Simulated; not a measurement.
Method: scalar-relativistic Kohn-Sham, LB94 model potential, spin-polarised, spherical densities, finite nucleus; open shells are filled with parallel spins first (spin-orbit coupling, left out, can overturn this in heavy ions); Fermi nuclear charge, rms radius of each element as measured or else 0.836 A^(1/3) + 0.57 fm; computed with a radial shooting solver on a logarithmic mesh with Libxc functionals. Response by self-consistent Sternheimer equations with the Hartree and adiabatic LDA kernel, the relativistic mass of each level held fixed and spin-orbit coupling left out. For heavy and open-shell atoms this level of theory can miss by tens of per cent. Estimate the static dipole polarisabilities of Hs2+ ([Rn] 5f14 6d5 7s1) and Hs5+ ([Rn] 5f14 6d3) and the C6 coefficients of the three pairs.

Answer. alpha = 17.11 and 5.070 bohr^3; C6 = 148.8 (Hs2+-Hs2+), 63.49 (Hs2+-Hs5+), 30.30 (Hs5+-Hs5+) hartree bohr^6.

Timing: of two timed runs behind this, the shorter took 4 s of wall time and the longer 4.3 s, on one thread (processor not recorded).
